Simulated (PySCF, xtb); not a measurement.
C5H6O2, SMILES C1=CO[C@H]1C(C)=O. Other conformers were not sampled.

Harmonic wavenumbers (cm⁻¹) from GFN2-xTB run with xtb 6.7.1 at its own minimum, in rising order: 53, 127, 165, 210, 377, 465, 527, 594, 696, 814, 845, 923, 958, 983, 1003, 1005, 1045, 1089, 1155, 1186, 1193, 1251, 1361, 1437, 1442, 1627, 1777, 2971, 3023, 3034, 3061, 3149, 3219.

Question: What does PBE-D3(BJ)/def2-SVP run with PySCF give at its own minimum? (Estimate from the structure and the level; the computed values follow.)

Answer: 66, 137, 178, 215, 375, 447, 526, 586, 666, 799, 849, 878, 907, 945, 959, 979, 1022, 1117, 1125, 1199, 1225, 1266, 1313, 1370, 1388, 1578, 1773, 2981, 3037, 3065, 3113, 3150, 3233. Paired by order, the mean absolute difference is 25 cm⁻¹ and the zero-point energies are 61.1 and 60.7 kcal/mol.
